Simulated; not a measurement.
**A saddle search, step by step**

C2H9AlF2O, singlet, BHLYP-D4/def2-SVP. Settings; a guess of the unstable mode was typed too, and convergence needs a confirmed negative curvature besides the force tolerance:

```yaml
hamiltonian: {xc: {name: BHLYP}, dispersion: d4}
saddle:
  f_tol: 0.02
  max_steps: 40
```

Start:

```csv
atom,x (Å),y (Å),z (Å)
Al1,-0.3207,0.4229,-0.1694
C2,1.4616,-0.2680,0.2095
C3,-1.2525,-0.5536,-1.6117
O4,-0.2514,2.0761,-0.0214
H5,-0.6613,-0.1739,2.0701
F6,-1.2972,-0.1491,1.3490
H7,0.9607,-0.1380,1.6533
F8,0.5711,-0.0714,2.6699
H9,2.2096,-0.1855,0.8437
H10,1.8259,0.2172,-0.7191
H11,1.7272,-1.4600,-0.0440
H12,-0.5947,-0.3816,-2.5512
H13,-2.2900,-0.3664,-1.7485
H14,-1.2290,-1.7425,-1.5017
H15,-0.9700,2.6112,-0.3299
```

```json
{"step": "1", "energy less the last (meV)": "1231.5", "largest force component (eV/Å)": "4.767"}
{"step": "2", "energy less the last (meV)": "323.7", "largest force component (eV/Å)": "2.801"}
{"step": "3", "energy less the last (meV)": "46.7", "largest force component (eV/Å)": "0.653"}
{"step": "4", "energy less the last (meV)": "30.2", "largest force component (eV/Å)": "0.497"}
{"step": "5", "energy less the last (meV)": "15.3", "largest force component (eV/Å)": "0.416"}
{"step": "6", "energy less the last (meV)": "14.4", "largest force component (eV/Å)": "0.335"}
{"step": "7", "energy less the last (meV)": "14.7", "largest force component (eV/Å)": "0.162"}
{"step": "8", "energy less the last (meV)": "13.2", "largest force component (eV/Å)": "0.168"}
{"step": "9", "energy less the last (meV)": "10.0", "largest force component (eV/Å)": "0.155"}
{"step": "10", "energy less the last (meV)": "7.6", "largest force component (eV/Å)": "0.104"}
{"step": "11", "energy less the last (meV)": "5.2", "largest force component (eV/Å)": "0.128"}
{"step": "12", "energy less the last (meV)": "4.1", "largest force component (eV/Å)": "0.064"}
{"step": "13", "energy less the last (meV)": "3.4", "largest force component (eV/Å)": "0.042"}
{"step": "14", "energy less the last (meV)": "2.2", "largest force component (eV/Å)": "0.055"}
{"step": "15", "energy less the last (meV)": "1.8", "largest force component (eV/Å)": "0.050"}
{"step": "16", "energy less the last (meV)": "1.3", "largest force component (eV/Å)": "0.031"}
{"step": "17", "energy less the last (meV)": "1.0", "largest force component (eV/Å)": "0.027"}
{"step": "18", "energy less the last (meV)": "0.8", "largest force component (eV/Å)": "0.042"}
{"step": "19", "energy less the last (meV)": "0.5", "largest force component (eV/Å)": "0.055"}
{"step": "20", "energy less the last (meV)": "0.2", "largest force component (eV/Å)": "0.045"}
{"step": "21", "energy less the last (meV)": "0.1", "largest force component (eV/Å)": "0.021"}
{"step": "22", "energy less the last (meV)": "0.1", "largest force component (eV/Å)": "0.012"}
{"step": "23", "energy less the last (meV)": "0.0", "largest force component (eV/Å)": "0.006"}
```

Step 8, positions (Å) and forces (eV/Å):

```
atom       x       y       z      Fx      Fy      Fz
 Al1  -0.390   0.399  -0.149  -0.058   0.168   0.113
  C2   1.488  -0.333   0.194  -0.004  -0.052  -0.049
  C3  -1.155  -0.641  -1.591  -0.031  -0.038  -0.063
  O4  -0.297   2.103  -0.070  -0.009  -0.113  -0.029
  H5  -0.625  -0.136   2.132  -0.002   0.006  -0.018
  F6  -1.367  -0.058   1.401   0.089  -0.016  -0.033
  H7   0.948  -0.193   1.594   0.051   0.034  -0.032
  F8   0.535  -0.198   2.577  -0.077  -0.008   0.076
  H9   2.360  -0.260   0.852  -0.017   0.042   0.039
 H10   1.766   0.343  -0.629   0.069  -0.051  -0.020
 H11   1.469  -1.355  -0.195   0.030   0.039   0.002
 H12  -0.619  -0.450  -2.528  -0.017  -0.009   0.006
 H13  -2.212  -0.423  -1.773  -0.013   0.010  -0.007
 H14  -1.075  -1.717  -1.389  -0.020   0.032  -0.009
 H15  -0.937   2.755  -0.328   0.009  -0.045   0.023
```

Last step (23):

```
15
angstrom
Al -0.3909 0.3648 -0.1546
C 1.5028 -0.3482 0.2082
C -1.1737 -0.6213 -1.6302
O -0.3131 2.0630 -0.0330
H -0.5913 -0.1413 2.1233
F -1.3376 -0.1584 1.3772
H 0.9716 -0.1050 1.5845
F 0.5448 -0.0822 2.5756
H 2.3684 -0.1741 0.8597
H 1.7817 0.2256 -0.6870
H 1.5109 -1.4087 -0.0581
H -0.6050 -0.4623 -2.5539
H -2.2060 -0.3148 -1.8331
H -1.1886 -1.7006 -1.4412
H -0.9846 2.7009 -0.2390
```

Hardware: 4 CPU threads of an AMD EPYC 7R13, shared host. Wall time 4.6 min; peak host memory 0.67 GiB.
